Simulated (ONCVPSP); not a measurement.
# Logarithmic derivatives: gadolinium (Gd), ONCV

Gd (Z = 64), optimised norm-conserving Vanderbilt (ONCV), made with ONCVPSP 4.0.1 (PBEsol, scalar-relativistic). Core [Kr] 4d10, reference 4f7 5s2 5p6 5d1 (charge +2). Waves: 5s: rc 1.85 bohr, ncon 3, nbas 7, qcut 7.3 1/bohr, 2 projectors, debl 3.2 Ha; 5p: rc 1.40 bohr, ncon 4, nbas 7, qcut 4.7 1/bohr, 2 projectors, debl 2 Ha; 5d: rc 2.85 bohr, ncon 5, nbas 9, qcut 5.9 1/bohr, 2 projectors, debl 3.2 Ha; 4f: rc 0.80 bohr, ncon 3, nbas 7, qcut 23.8 1/bohr, 3 projectors, debl 1.1 Ha. Local part: polynomial inside 0.60 bohr (lpopt 5, dvloc0 0 Ha). Core correction: polynomial model core, fcfact 0.45.

The phase is arctan(r·R′/R) of the radial function R(r), unwrapped; energies in Ha, scanned from -4 to 5 Ha. A pole is an energy at which the radial function vanishes at the test radius. The pseudo phase is shifted by a multiple of π to meet the all-electron one at the reference energy, and phase errors are pseudo minus all-electron; the curves can meet again beyond the range given. Levels narrower than the energy grid can be missing from the lists of poles.

```tsv
channel	radius (bohr)	reference energy (Ha)	poles, all-electron	poles, pseudo	unbroken range about the reference energy with phases within 0.05 rad	phase error 1 Ha above the reference energy (rad)
s	1.88	-2.34	-1.66	-1.66, 3.18	below 3.0	-0.000
p	1.42	-1.51	2.58	2.57	the whole range	-0.000
d	2.89	-0.56	-0.22, 2.62	-0.22, 2.62	below 4.3	-0.001
f	0.81	-0.83	3.65	3.65	the whole range	-0.000
```

Note: ghosts flagged at negative energy: s at -1141.5 eV, p at -362.2 eV; GHOST(+) flagged for s at 85.1 eV. A true bound ghost makes a file unfit for plane-wave use.

Phases in the p channel:

```json
{"E (Ha)": "-3.98", "all-electron": "0.913", "pseudo": "0.910"}
{"E (Ha)": "-3.50", "all-electron": "0.738", "pseudo": "0.736"}
{"E (Ha)": "-3.02", "all-electron": "0.452", "pseudo": "0.451"}
{"E (Ha)": "-2.54", "all-electron": "0.011", "pseudo": "0.010"}
{"E (Ha)": "-2.06", "all-electron": "-0.487", "pseudo": "-0.487"}
{"E (Ha)": "-1.58", "all-electron": "-0.859", "pseudo": "-0.859"}
{"E (Ha)": "-1.10", "all-electron": "-1.088", "pseudo": "-1.089"}
{"E (Ha)": "-0.62", "all-electron": "-1.232", "pseudo": "-1.232"}
{"E (Ha)": "-0.14", "all-electron": "-1.327", "pseudo": "-1.327"}
{"E (Ha)": "0.34", "all-electron": "-1.396", "pseudo": "-1.396"}
{"E (Ha)": "0.82", "all-electron": "-1.447", "pseudo": "-1.447"}
{"E (Ha)": "1.30", "all-electron": "-1.488", "pseudo": "-1.488"}
{"E (Ha)": "1.78", "all-electron": "-1.523", "pseudo": "-1.523"}
{"E (Ha)": "2.26", "all-electron": "-1.552", "pseudo": "-1.553"}
{"E (Ha)": "2.74", "all-electron": "-1.579", "pseudo": "-1.580"}
{"E (Ha)": "3.22", "all-electron": "-1.605", "pseudo": "-1.607"}
{"E (Ha)": "3.70", "all-electron": "-1.629", "pseudo": "-1.633"}
{"E (Ha)": "4.18", "all-electron": "-1.654", "pseudo": "-1.660"}
{"E (Ha)": "4.66", "all-electron": "-1.680", "pseudo": "-1.690"}
```

Run time: the ONCVPSP run behind this needed 8.3 s (wall time) on one thread (processor not recorded).
